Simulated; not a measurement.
The structure below was handed to an optimiser as a first guess. Cl2H4O2Si2 (intended: SMILES O[SiH](O)[SiH](Cl)Cl), positions of O1 and Si2 exchanged.

```xyz
10

O     -0.8399     0.0548     0.2284
Si    -1.6311    -0.8837    -0.9708
O     -1.3441     1.6900     0.0977
Si     1.3705    -0.0688    -0.0688
Cl     1.8561     0.6645    -1.9684
Cl     1.9809    -2.0652     0.0876
H     -1.3508    -1.8150    -0.7848
H     -1.1833    -0.4611     1.5622
H     -0.9062     2.1481     0.8586
H      2.0479     0.7363     0.9582
```
Charge 0, spin multiplicity 1.

Task: Describe the outcome of relaxing it with PBE/def2-TZVP, restricted.

Result: After 69 energy evaluations the energy has fallen by 321.7 kcal/mol and it ends as a complex of Cl2H2OSi + H2OSi (closest contact O1···Si2 2.4 Å). Against the start: No longer counted as bonds: O1–Si2 (1.72 → 2.40 Å). Newly counted as bonds: O1–Si4 (2.23 → 1.67 Å), O1–H8 (1.47 → 0.97 Å), Si2–O3 (2.80 → 1.68 Å). The end point (C1): minimum.

Final geometry:
```xyz
10

O      0.0267    -0.5873     0.2212
Si    -1.2869     1.1449    -0.7943
O     -2.0374     1.6575     0.6218
Si     1.6744    -0.3631     0.0817
Cl     2.3100    -0.8121    -1.8117
Cl     2.6289    -1.6144     1.3982
H     -2.1667    -0.1104    -1.0982
H     -0.3472    -1.4489    -0.0328
H     -2.7275     1.0851     0.9939
H      1.9256     1.0487     0.4201
```

Another start of this set ends 36.5 kcal/mol lower at this level (the intended structure, SMILES O[SiH](O)[SiH](Cl)Cl; C1). Bonds are judged by distance (1.2 times the sum of covalent radii, 1.32 for bridging hydrogen, 1.5 where pieces are held stiffly; atoms across a flat four-ring of two O, N, S or halogen bridges, and doubly bridged s-block atoms, are not joined).
